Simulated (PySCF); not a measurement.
Cartesian coordinates (Å):
```xyz
44

Ga     1.0953     1.1489     0.7680
C      3.1004     2.0105     1.8027
C      2.8893     2.7746     0.6249
C      1.6940     3.5177     0.7935
C      1.1639     3.2130     2.0721
C      2.0323     2.2823     2.6968
H      3.9374     1.3386     1.9896
H      3.5337     2.7888    -0.2535
H      1.2537     4.1951     0.0624
H      0.2470     3.6181     2.4991
H      1.9028     1.8518     3.6893
Ga     0.8207    -0.9497    -1.2427
C      2.2153    -2.9176    -1.6228
C      0.9371    -3.2120    -2.1596
C      0.6982    -2.3241    -3.2384
C      1.8319    -1.4799    -3.3706
C      2.7693    -1.8475    -2.3703
H      2.6880    -3.4210    -0.7800
H      0.2521    -3.9786    -1.7985
H     -0.1975    -2.2954    -3.8580
H      1.9622    -0.6928    -4.1125
H      3.7442    -1.3889    -2.2070
Ga    -1.3022     0.9672    -0.6954
C     -1.7740     3.0645    -1.8549
C     -2.4518     2.0297    -2.5480
C     -3.4420     1.4972    -1.6819
C     -3.3736     2.2048    -0.4529
C     -2.3442     3.1732    -0.5620
H     -0.9546     3.6664    -2.2468
H     -2.2487     1.7014    -3.5668
H     -4.1358     0.6918    -1.9202
H     -4.0031     2.0347     0.4200
H     -2.0373     3.8707     0.2169
Ga    -0.6167    -1.1725     1.1687
C     -2.3489    -2.5034     2.2191
C     -1.6039    -3.3934     1.4043
C     -0.2896    -3.4721     1.9287
C     -0.2194    -2.6304     3.0670
C     -1.4935    -2.0312     3.2486
H     -3.3948    -2.2310     2.0805
H     -1.9761    -3.9197     0.5259
H      0.5279    -4.0661     1.5211
H      0.6580    -2.4720     3.6933
H     -1.7682    -1.3362     4.0413
```
Charge 0, multiplicity 1.

Task: What total energy, dipole moment and HOMO–LUMO gap does PBE-D3(BJ)/def2-SVP // PBE0-D3(BJ)/def2-SVP in PySCF give?

Result: 
```
Quantity               Value
-------------  -------------
total energy   -8469.9671 Ha
dipole moment         0.00 D
HOMO–LUMO gap        3.84 eV
```
